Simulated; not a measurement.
`CN[SiH2]F` + `C[SiH2]OP` → `C[SiH2]O[SiH2]F` + `CNP`  (redistribution)

Gas-phase electronic energies from the program, PBE0-D4/def2-TZVP geometries. CCSD(T)/CBS is the MP2 limit (def2-TZVPP, def2-QZVPP) plus CCSD(T) − MP2 in def2-TZVPP, frozen cores. Functionals use def2-TZVPP. B3LYP here is the variant with VWN-RPA as its local correlation; programs differ in this. One conformer a species, not always the lowest.

(1) Is it downhill or uphill in electronic energy at CCSD(T)/CBS, and by how much? (An estimate is asked.)

(2) What do these levels give: PBE-D4, r2SCAN-D4, B3LYP-D4, ωB97M-V, r2SCAN, PBE0, B3LYP, CCSD(T)/def2-TZVPP, HF/def2-QZVPP, MP2/def2-QZVPP, SCS-MP2/def2-QZVPP, CCSD/CBS(def2)? (An estimate is asked.)

Largest T1 diagnostic among the species: 0.012.

## Answers

(1) Computed: Downhill: ΔE = -46.8 kJ/mol.

(2) The program gave: PBE-D4 -41.7, r2SCAN-D4 -46.8, B3LYP-D4 -45.4, ωB97M-V -45.1, r2SCAN -46.8, PBE0 -46.0, B3LYP -45.8, CCSD(T)/def2-TZVPP -47.4, HF/def2-QZVPP -54.2, MP2/def2-QZVPP -48.6, SCS-MP2/def2-QZVPP -48.2, CCSD/CBS(def2) -48.1 kJ/mol.

From PBE to PBE0 (25 % exact exchange), in def2-TZVPP and without D4, ΔE moves by −4.0 kJ/mol. In def2-TZVPP, CCSD(T) changes the Hartree–Fock value by +6.9 kJ/mol (the triples alone add +1.3 kJ/mol) and MP2 changes it by +5.3 kJ/mol.

Wall-clock times of runs on species here (9 to 12 atoms): PBE-D4/def2-TZVPP single point (4 runs), 1.4 to 4.6 s each; PBE0-D4/def2-TZVP vibrational analysis (3 runs), 58 s to 4.7 min each. They ran on 2 to 4 threads of various AMD EPYC, Arm Neoverse and Intel Xeon processors. The hosts were shared, and the program was a development build.
